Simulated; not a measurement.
A set of 12 reactions (substitution), with CCSD(T)/CBS values in kJ/mol:

```json
{"reaction": "`CN(C)B[SiH3]` + `S[SiH2][SeH]` → `C[Se][SiH2]S` + `CNB[SiH3]`", "ΔE": "-25.6"}
{"reaction": "`CBNCO` + `C[SiH](N)O` → `CN[SiH](C)O` + `BNCO`", "ΔE": "83.9"}
{"reaction": "`OC(O)=S` + `O[SiH3]` → `OC(=S)O[SiH3]` + H₂O", "ΔE": "-14.2"}
{"reaction": "`C=C(Cl)CF` + `C[SiH2]N` → `C[SiH2]NCF` + `C=CCl`", "ΔE": "13.0"}
{"reaction": "`CC[SiH2]F` + `O=CCO` → `COCC=O` + `C[SiH2]F`", "ΔE": "44.5"}
{"reaction": "`C[Se]CC#N` + H–F → `N#CCF` + `C[SeH]`", "ΔE": "76.5"}
{"reaction": "`CCB(S)S` + `NB(F)[SiH3]` → `CNB(F)[SiH3]` + `CB(S)S`", "ΔE": "24.6"}
{"reaction": "`C[O][Al]([SH])[SH]` + `BN[SiH2]O` → `BN[SiH2]OC` + `[OH][Al]([SH])[SH]`", "ΔE": "1.2"}
{"reaction": "`[SiH3]C[SiH2]I` + `N[SiH2]F` → `F[SiH2]NC[SiH3]` + `[SiH3]I`", "ΔE": "113.5"}
{"reaction": "`NC([SiH3])[AsH2]` + `N[SiH3]` → `NC([SiH3])N[SiH3]` + `[AsH3]`", "ΔE": "43.5"}
{"reaction": "`CC(Br)Br` + `CB(N)Cl` → `CNB(C)Cl` + `BrCBr`", "ΔE": "49.0"}
{"reaction": "`C[CH](C)[Zn][F]` + `[OH][InH][F]` → `CC(C)[O][InH][F]` + `[F][ZnH]`", "ΔE": "33.2"}
```

Program: an electronic-structure code. Geometries: PBE0-D4/def2-TZVP. ΔE: electronic, gas phase. CCSD(T)/CBS is the MP2 limit (def2-TZVPP, def2-QZVPP) plus CCSD(T) − MP2 in def2-TZVPP, frozen cores. This one scheme is used for every species. Functionals use def2-TZVPP. B3LYP here is the variant with VWN-RPA as its local correlation; programs differ in this. Elements past krypton have def2 core potentials. For As, Br, I, In, Se outer-core shells are correlated without core-valence functions, which leaves a few kJ/mol of doubt a bond. Scalar relativity is left out up to krypton. Each species was taken in one conformer, which may not be the lowest.

Problem. Give the mean, mean absolute and largest difference (level minus CCSD(T)/CBS, kJ/mol) for: PBE-D4, r2SCAN-D4, B3LYP-D4, ωB97X-V, ωB97M-V, B2PLYP, PBE, r2SCAN, PBE0, B3LYP, HF/def2-TZVPP, HF/def2-QZVPP, MP2/def2-QZVPP, CCSD/CBS(def2). (An estimate is asked.)

Solution. Computed: 
```json
{"level": "PBE-D4", "mean": "-3.2", "mean absolute": "4.9", "largest": "-11.2"}
{"level": "r2SCAN-D4", "mean": "-1.9", "mean absolute": "3.6", "largest": "-13.3"}
{"level": "B3LYP-D4", "mean": "-4.9", "mean absolute": "5.9", "largest": "-14.4"}
{"level": "ωB97X-V", "mean": "-4.5", "mean absolute": "5.9", "largest": "-17.8"}
{"level": "ωB97M-V", "mean": "-2.6", "mean absolute": "3.5", "largest": "-13.9"}
{"level": "B2PLYP", "mean": "-2.2", "mean absolute": "4.3", "largest": "-15.0"}
{"level": "PBE", "mean": "-2.8", "mean absolute": "6.0", "largest": "-17.4"}
{"level": "r2SCAN", "mean": "-1.7", "mean absolute": "3.8", "largest": "-15.3"}
{"level": "PBE0", "mean": "-1.9", "mean absolute": "4.5", "largest": "-15.1"}
{"level": "B3LYP", "mean": "-4.4", "mean absolute": "7.4", "largest": "-26.5"}
{"level": "HF/def2-TZVPP", "mean": "-6.9", "mean absolute": "9.5", "largest": "-37.3"}
{"level": "HF/def2-QZVPP", "mean": "-7.0", "mean absolute": "9.5", "largest": "-36.9"}
{"level": "MP2/def2-QZVPP", "mean": "3.9", "mean absolute": "4.5", "largest": "13.5"}
{"level": "CCSD/CBS(def2)", "mean": "-0.4", "mean absolute": "0.9", "largest": "-4.4"}
```

The largest T1 diagnostic in the set is 0.018, for `[F][ZnH]` (customary mark 0.02).

CCSD(T)/CBS is a level of theory with its own doubt, and the functionals carry their triple-zeta basis error, so these figures describe this set and don't rank the functionals.

Wall-clock times of runs on species here (2 to 15 atoms): PBE-D4/def2-TZVPP single point (48 runs), 0.2 to 14 s each on 2 to 8 threads, plus one NVIDIA H100 GPU for 2 of the runs; B3LYP-D4/def2-TZVPP single point (48 runs), 0.25 to 13 s each on 2 to 8 threads, plus one NVIDIA H100 GPU for 2 of the runs; wB97X-V/def2-TZVPP single point (48 runs), 0.4 to 20 s each on 2 to 8 threads, plus one NVIDIA H100 GPU for 2 of the runs; CCSD(T)/def2-QZVPP single point (9 runs), 0.75 s to 2.5 min each on 2 to 4 threads, plus one NVIDIA H100 GPU for 4 of the runs; PBE0-D4/def2-TZVP relaxation (48 runs), 0.76 s to 3.4 min each on 2 to 8 threads, plus one NVIDIA H100 GPU for 4 of the runs; PBE0-D4/def2-TZVP vibrational analysis (32 runs), 0.8 s to 3.7 min each on 2 to 8 threads, plus one NVIDIA H100 GPU for one of the runs. They ran on various AMD EPYC, Arm Neoverse and Intel Xeon processors (where recorded). Some hosts and some GPUs were shared, and the program was a development build.
